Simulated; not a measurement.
Gas-phase electronic energies from the program, PBE0-D4/def2-TZVP geometries. CCSD(T)/CBS is the MP2 limit (def2-TZVPP, def2-QZVPP) plus CCSD(T) − MP2 in def2-TZVPP, frozen cores. This one scheme is used for every species. DFT in def2-TZVPP. B3LYP here is the variant with VWN-RPA as its local correlation; programs differ in this. One conformer a species, not always the lowest.

`C[SiH](N)O` + NH₃ → `C[SiH](N)N` + H₂O  (ligand exchange at the Si–O bond)

`C[SiH](N)O`:

Z-matrix (Å, degrees):
```
C
Si 1 1.862
H 1 1.092 2 110.2
H 1 1.094 2 111.2 3 119.4
H 1 1.093 2 111.4 3 -119.9
N 2 1.716 1 106.8 3 175.6
O 2 1.649 1 113.3 3 54.6
H 2 1.487 1 110.5 3 -59.5
H 6 1.006 2 120.4 1 21.4
H 6 1.007 2 121.6 1 170.4
H 7 0.959 2 115.6 1 73.3
```

NH₃:

```xyz
4

N    -0.060    0.273   -0.033
H    -0.803   -0.319   -0.384
H     0.786    0.011   -0.524
H     0.076    0.034    0.941
```

`C[SiH](N)N`:

```xyz
12

C    -0.539   -1.380   -0.547
Si    0.450    0.082    0.061
N     0.196    0.585    1.679
N     0.002    1.401   -0.943
H    -1.613   -1.183   -0.487
H    -0.322   -2.265    0.056
H    -0.296   -1.622   -1.587
H     1.896   -0.300    0.045
H    -0.704    0.902    2.001
H     0.758    0.217    2.428
H    -0.236    1.252   -1.909
H     0.409    2.310   -0.798
```

H₂O:

```xyz
3

O     0.024   -0.232   -0.312
H     0.589   -0.237    0.464
H    -0.612    0.469   -0.152
```

```
           level  ΔE (kJ/mol)
        B3LYP-D4         48.3
      r2SCAN0-D4         48.5
            BLYP         52.2
CCSD(T)/def2-SVP         48.1
   HF/def2-TZVPP         53.9
 CCSD/def2-TZVPP         48.5
   HF/def2-QZVPP         53.7
   MP2/CBS(def2)         44.5
```

Question: What does CCSD(T)/CBS give? (Estimate.)

Answer: the program gave: +45.5 kJ/mol. The listed levels differ from it by 2.8, 3.0, 6.7, 2.6, 8.4, 3.0, 8.2, -1.0 kJ/mol.

Largest T1 diagnostic among the species: 0.010.

Leaving LDA and LC-ωPBE aside and taking each functional with its dispersion term where it has one, the values, not all of them listed here, spread over 8.2 kJ/mol, from revPBE-D4 to B97M-V. In def2-TZVPP, CCSD(T) changes the Hartree–Fock value by −5.8 kJ/mol (the triples alone add −0.4 kJ/mol) and MP2 changes it by −6.8 kJ/mol.

CCSD(T)/CBS has its own doubt, a few kJ/mol and more with outer-core shells, so smaller differences from it don't rank the levels.

Wall-clock times of runs on species here (3 to 12 atoms): LC-wPBE/def2-TZVPP single point, 0.75 s on 2 threads; PBE0-D4/def2-TZVPP single point (4 runs), 0.2 to 3.5 s each on 2 to 4 threads; B3LYP-D4/def2-TZVPP single point (4 runs), 0.25 to 6 s each on 2 to 4 threads; B97M-V/def2-TZVPP single point (4 runs), 0.55 to 11 s each on 2 to 4 threads; MP2/def2-QZVPP single point (2 runs), 18 to 26 s each on 2 to 4 threads; PBE0-D4/def2-TZVP vibrational analysis (4 runs), 0.8 s to 2.5 min each on 2 to 4 threads. They ran on AMD EPYC 7R13 or Arm Neoverse V2 (where recorded). Some hosts were shared with other jobs. The program was a development build.
